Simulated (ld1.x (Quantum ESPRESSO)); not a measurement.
# PBE ultrasoft dataset for H (Z = 1), non-relativistic all-electron reference.

The input file (ld1.x (Quantum ESPRESSO) 7.5):

```
&input
   title='H', zed=1., rel=0, dft='PBE', iswitch=3,
   config='1s1 2p-2',
   nld=2, rlderiv=0.70, eminld=-2.0, emaxld=5.0, deld=0.02
 /
 &inputp
   pseudotype=3, tm=.true., lloc=-1, rcloc=0.60,
   nlcc=.false.,
   which_augfun='PSQ', rmatch_augfun=0.55,
   file_pseudopw='H.UPF', file_wfcaegen='ae.wfc', file_wfcncgen='nc.wfc', file_beta='beta', file_chi='chi', file_wfcusgen='us.wfc'
 /
4
1S  1  0   1.00   0.00  0.50  0.65  0.0
1S  1  0   0.00   2.65  0.50  0.65  0.0
2P  2  1  -2.00   0.40  0.60  0.65  0.0
2P  2  1  -2.00   2.40  0.60  0.65  0.0
 &test
   configts(1)='1s1'
 /
```

Command:

```bash
ld1.x < H.in > H.out
```

Resulting log (shortened: banner, matrices, multipoles, cross overlaps and the repeated all-electron block are left out):

```
Program LD1 v.7.5
     --------------------------- All-electron run ----------------------------

     H

     atomic number is  1.00
     dft =PBE   lsd =0 sic =0 latt =0  beta=0.20 tr2=1.0E-14
     Exchange-correlation= PBE
                           (   1   4   3   4   0   0   0)
     mesh = 929 r(mesh) =  99.48432 a.u. xmin = -7.00 dx = 0.01250
     1 Ry =  13.60569312 eV

     n l     nl                  e(Ry)          e(Ha)          e(eV)
     1 0     1S 1( 1.00)        -0.4772        -0.2386        -6.4927

     final scf error:  5.2E-15 reached in  20 iterations

     Etot =      -0.917874 Ry,      -0.458937 Ha,     -12.488311 eV

     Ekin =       0.894488 Ry,       0.447244 Ha,      12.170134 eV
     Encl =      -1.889246 Ry,      -0.944623 Ha,     -25.704507 eV
     Eh   =       0.579617 Ry,       0.289809 Ha,       7.886098 eV
     Exc  =      -0.502733 Ry,      -0.251367 Ha,      -6.840036 eV

     normalization and overlap integrals

     s(1S/1S) =  1.000000  <r> =   1.6358  <r2> =    3.6635  r(max) =   1.0253

     ------------------------ End of All-electron run ------------------------

     --------------------- Generating US pseudopotential ---------------------

      Generating local potential from pseudized AE potential:
      Matching radius rcloc =   0.6000

      Local pseudo, rcloc= 0.607 Estimated cut-off energy=    61.68 Ry
      Wfc-us  1S rcutus= 0.654  Estimated cut-off energy=   100.64 Ry
      Wfc-us  1S rcutus= 0.654  Estimated cut-off energy=   107.66 Ry
      Wfc-us  2P rcutus= 0.654  Estimated cut-off energy=   158.61 Ry
      Wfc-us  2P rcutus= 0.654  Estimated cut-off energy=   160.53 Ry

     Q pseudized with Bessel functions
     Expected ecutrho=     872.3701 due to l1=  1   l2=  1

     ------------------- End of pseudopotential generation -------------------

     Computing logarithmic derivative in   0.70031
     Computing logarithmic derivative in   0.70031
     Computing the partial wave expansion
     R is outside the sphere for l=    0 j= 0.00
     R is outside the sphere for l=    0 j= 0.00
     R is outside the sphere for l=    1 j= 0.00
     R is outside the sphere for l=    1 j= 0.00

     ---------------------- Testing the pseudopotential ----------------------

     H

     atomic number is  1.00   valence charge is  1.00
     dft =PBE   lsd =0 sic =0 latt =0  beta=0.20 tr2=1.0E-14
     mesh = 929 r(mesh) =  99.48432 xmin = -7.00 dx = 0.01250

     n l     nl             e AE (Ry)        e PS (Ry)    De AE-PS (Ry)
     1 0     1S   1( 1.00)       -0.47720       -0.47720        0.00000

     eps = 1.8E-21  iter =  1

     Etot =      -0.917874 Ry,      -0.458937 Ha,     -12.488311 eV
     Etotps =    -0.917866 Ry,      -0.458933 Ha,     -12.488201 eV

     Ekin =       0.877413 Ry,       0.438706 Ha,      11.937807 eV
     Encl =      -1.793879 Ry,      -0.896939 Ha,     -24.406961 eV
     Ehrt =       0.579616 Ry,       0.289808 Ha,       7.886071 eV
     Ecxc =      -0.502710 Ry,      -0.251355 Ha,      -6.839724 eV
     Epseu=      -0.078305 Ry,      -0.039153 Ha,      -1.065394 eV

     ---------------------- End of pseudopotential test ----------------------
```

Generation and configuration tests took about 0.28 s on one core of a shared server CPU.

Transferability test of the new file with ld1.x, input:

```
&input
   title='H', zed=1., rel=0, dft='PBE', iswitch=2,
   config='1s1 2p-2'
 /
 &test
   file_pseudo='H.UPF', nconf=2,
   configts(1)='1s1',
   configts(2)='1s0.5'
 /
```

```bash
ld1.x < H.test.in > H.test.out
```

Pseudopotential blocks of its output, shortened (energy terms left out):

```
     ---------------------- Testing the pseudopotential ----------------------

     n l     nl             e AE (Ry)        e PS (Ry)    De AE-PS (Ry)
     1 0     1S   1( 1.00)       -0.47720       -0.47720        0.00000

     eps = 5.4E-17  iter =  1

     Etot =      -0.917874 Ry,      -0.458937 Ha,     -12.488310 eV
     Etotps =    -0.917866 Ry,      -0.458933 Ha,     -12.488201 eV

     ---------------------- End of pseudopotential test ----------------------

          ---------------------- Testing the pseudopotential ----------------------

     n l     nl             e AE (Ry)        e PS (Ry)    De AE-PS (Ry)
     1 0     1S   1( 0.50)       -0.93202       -0.93202       -0.00000

     eps = 8.4E-15  iter =  4

     Etot =      -0.567893 Ry,      -0.283947 Ha,      -7.726585 eV
     Etotps =    -0.567886 Ry,      -0.283943 Ha,      -7.726477 eV
     dEtot_ae =       0.349980 Ry
     dEtot_ps =       0.349980 Ry,   Delta E=       0.000000 Ry

     ---------------------- End of pseudopotential test ----------------------
```
